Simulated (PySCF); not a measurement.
Method: delta-SCF UKS SCAN, pcX-2 on the ionised atom, pcseg-1 elsewhere, spin-free X2C (PySCF 2.14.0). Geometries: PBE0-D3(BJ)/def2-SVP; isolated species, one conformer each. Values against the vacuum level.

(1) Order these sites by rising C 1s binding energy.
A. C3 in `[CH3:1][C:2]#[C:3][GeH2:4][SiH2:5][SiH3:6]`
B. C2 in `[GeH3:1][CH2:2][SiH2:3][c:4]1[cH:5][cH:6][n:7][cH:8][cH:9]1`
C. C2 in `[CH2:1]1[CH2:2][S:3][CH2:4]1`
D. C5 in `[O:1]=[C:2]([F:3])[c:4]1[cH:5][cH:6][cH:7][cH:8][cH:9]1`

(2) Rank by computed Si 1s binding energy, lowest first.
A. Si5 in `[CH3:1][C:2]#[C:3][GeH2:4][SiH2:5][SiH3:6]`
B. Si1 in `[SiH3:1][S:2][GeH2:3][GeH2:4][SiH3:5]`
C. Silicon in `BOBN[SiH3]`
D. Silicon in `[GeH3][CH2][SiH2]c1ccncc1`

Results:

(1) A (289.44 eV), B (289.97 eV), D (290.94 eV), C (291.22 eV).

From the lowest up, the atoms are bonded to: C (triple bond) and Ge (289.44); 2 H, Ge and Si (289.97); 2 C (aromatic in the SMILES) and H (290.94); S, C and 2 H (291.22).

(2) A (1845.82 eV), D (1846.31 eV), B (1846.92 eV), C (1847.27 eV).

The highest is bonded to N and 3 H, the lowest to 2 H, Ge and Si; the range is 1.45 eV.

Run times: 6 timed runs behind this (inputs of 10 to 20 atoms) took 20 s to 3.3 min of wall time each (median 75 s), on one thread of Arm Neoverse V1 or Arm Neoverse V2 (where recorded). Some hosts were shared, so the times are rough.
